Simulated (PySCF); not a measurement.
Screening by computed properties: pick the candidate that meets the target.

All species are isolated and taken at one optimised geometry, non-relativistic unless stated. Electronic properties by PySCF.

The conformers computed, where there is a choice (atom-mapped SMILES and torsion angles):
- `[CH3:1][CH2:2][PH:3][CH2:4][CH:5]([CH3:6])[CH3:7]`: C1–C2–P3–C4 166°, C2–P3–C4–C5 175°, P3–C4–C5–C6 59°
- `[SiH3:1][O:2][c:3]1[cH:4][cH:5][cH:6][cH:7][c:8]1[O:9][SiH3:10]`: Si1–O2–C3–C4 180°, C7–C8–O9–Si10 0°
- `[H]/[N:7]=[CH:6]/[C:4](=[N:3]/[CH2:2][CH3:1])[CH3:5]`: C1–C2–N3–C4 179°, N3–C4–C6–N7 180°
- `[CH3:1][O:2][S:3](=[O:4])(=[O:5])[c:6]1[cH:7][cH:8][cH:9][cH:10][cH:11]1`: C1–O2–S3–O4 -64°, O2–S3–C6–C7 -89°

Task: Wanted: dipole moment below 1.7 D (PBE0/pcSseg-1) and HOMO–LUMO gap above 6 eV (PBE0/pcSseg-1), at GFN2-xTB geometries. Which candidate meets both?
A. `CCPCC(C)C`
B. `COS(=O)(=O)c1ccccc1`
C. `[H]/N=C/C(C)=N/CC`
D. `[SiH3]Oc1c(O[SiH3])cccc1`

Result: A. Computed values:
| species | dipole moment | HOMO–LUMO gap |
| --- | --- | --- |
| [H]/N=C/C(C)=N/CC | 0.46 D | 5.78 eV |
| CCPCC(C)C | 1.29 D | 7.51 eV |
| [SiH3]Oc1c(O[SiH3])cccc1 | 2.06 D | 6.24 eV |
| COS(=O)(=O)c1ccccc1 | 3.62 D | 6.71 eV |

Time and hardware: 4 timed runs behind this (PBE0/pcSseg-1 NMR shielding; inputs of 17 to 22 atoms) took 43 s to 1.9 min of wall time each, on one thread of Intel Xeon at 2.7 GHz (where recorded). Some hosts were shared with other jobs, which can slow a run.
